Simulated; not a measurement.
Values are calculated unless marked as measured or tabulated.
Problem. All-electron atom: Lr4+ in [Rn] 5f(5/2: 6, 7/2: 7). Code: a radial shooting solver on a logarithmic mesh with Libxc functionals. Model: Dirac Kohn-Sham, relativistic LDA (MacDonald-Vosko exchange, VWN5 correlation), spin-unpolarised, spherical densities, finite nucleus; Fermi nuclear charge, rms radius 5.95 fm (estimated from 0.836 A^(1/3) + 0.57 fm). Some entries of the table are withheld. Estimate them.

orbital  occ.  eigenvalue (Ry)  r(max) (bohr)
1s1/2       2        -11171.46       0.006544
2s1/2       2        -2186.448            (1)
2p1/2       2        -2120.867        0.02792
2p3/2       4        -1627.881        0.03835
3s1/2       2        -573.9030         0.1157
3p1/2       2              (2)         0.1061
3p3/2       4              (3)         0.1265
3d3/2       4        -377.7229        0.09625
3d5/2       6        -355.6072         0.1015
4s1/2       2        -157.7344         0.2561
4p1/2       2        -143.1522         0.2508
4p3/2       4        -110.8996         0.2891
4d3/2       4        -87.97963         0.2751
4d5/2       6        -82.32036         0.2855
4f5/2       6        -51.95213         0.2363
4f7/2       8        -50.34467         0.2408
5s1/2       2        -39.41147         0.5169
5p1/2       2        -33.23415         0.5254
5p3/2       4        -24.59481         0.6007
5d3/2       4        -15.56368            (4)
5d5/2       6        -14.28704            (5)
6s1/2       2         -8.25274          1.072
6p1/2       2         -6.31988          1.149
6p3/2       4         -4.86613          1.355
5f5/2       6         -4.16523         0.7518
5f7/2       7         -3.95907         0.7676

Solution. 
(1) 2s1/2 r(max) (bohr): 0.04069
(2) 3p1/2 eigenvalue (Ry): -543.0401
(3) 3p3/2 eigenvalue (Ry): -425.9605
(4) 5d3/2 r(max) (bohr): 0.6309
(5) 5d5/2 r(max) (bohr): 0.6541

Run time: the run behind this took 0.28 s of wall time on one thread (processor not recorded).
